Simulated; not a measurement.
Results of a calculation; reference values are marked as such.
Q: Ionisation of Pa+, [Rn] 5f2 7s2, to Pa2+, [Rn] 5f2 6d1, under several functionals. Dirac Kohn-Sham, spin-unpolarised, spherical densities, finite nucleus; open shells fill j = l - 1/2 first; a radial shooting solver on a logarithmic mesh with Libxc functionals. The NIST Atomic Spectra Database gives 11.9 eV (semi-empirical). Rank these functionals by the error of their Delta-SCF ionisation energy: revPBE; LDA (Slater exchange, Perdew-Wang correlation); LDA (Slater exchange, VWN5 correlation); HCTH/407; B86b exchange with PBE correlation; exchange-only LDA.

A: From best to worst: exchange-only LDA 12.191 eV (+0.291); revPBE 12.472 eV (+0.572); HCTH/407 12.587 eV (+0.687); B86b exchange with PBE correlation 12.648 eV (+0.748); LDA (Slater exchange, VWN5 correlation) 12.936 eV (+1.036); LDA (Slater exchange, Perdew-Wang correlation) 12.939 eV (+1.039). Spin polarisation and multiplet splitting are left out, so open shells lie too high by an amount that depends on their filling.

Beside tabulated values, note that spin-unpolarised runs miss the spin-polarisation part of the exchange energy of open shells.

Cost: 12 timed runs behind this took 0.25 to 0.29 s of wall time each (median 0.27 s), on one thread (processor not recorded).
